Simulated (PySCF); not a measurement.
The group X on formyl-X is varied. All species are isolated molecules in the gas phase. One relaxed conformer stands for each flexible species; it need not be the lowest. Strings in code marks are SMILES.

The HOMO from two functionals at the same geometries (B3LYP-D3(BJ)/def2-TZVP), both in PySCF: PBE-D3(BJ)/def2-TZVP and M06-2X/def2-TZVP. 

| species | M06-2X/def2-TZVP (eV) |
|---|---|
| X = isopropyl (`C(=O)C(C)C` (C–C–C–O torsion 119°)) | -8.88 |
| X = acetyl | -9.08 |
| X = cyclopropyl (`O=CC1CC1` (O–C–C–C torsion 147°)) | -8.99 |
| X = propynyl (`CC#CC=O`) | -9.53 |

Problem. What does PBE-D3(BJ)/def2-TZVP give for each?

Solution. 
- X = isopropyl (`C(=O)C(C)C` (C–C–C–O torsion 119°)): -5.72
- X = acetyl: -5.90
- X = cyclopropyl (`O=CC1CC1` (O–C–C–C torsion 147°)): -5.75
- X = propynyl (`CC#CC=O`): -6.07
Over these rows, drawn at random from the members with no instability flagged (it was tested for open shells, ions and some series alone), PBE minus M06-2X: mean +3.26 eV, from +3.16 eV to +3.46 eV.
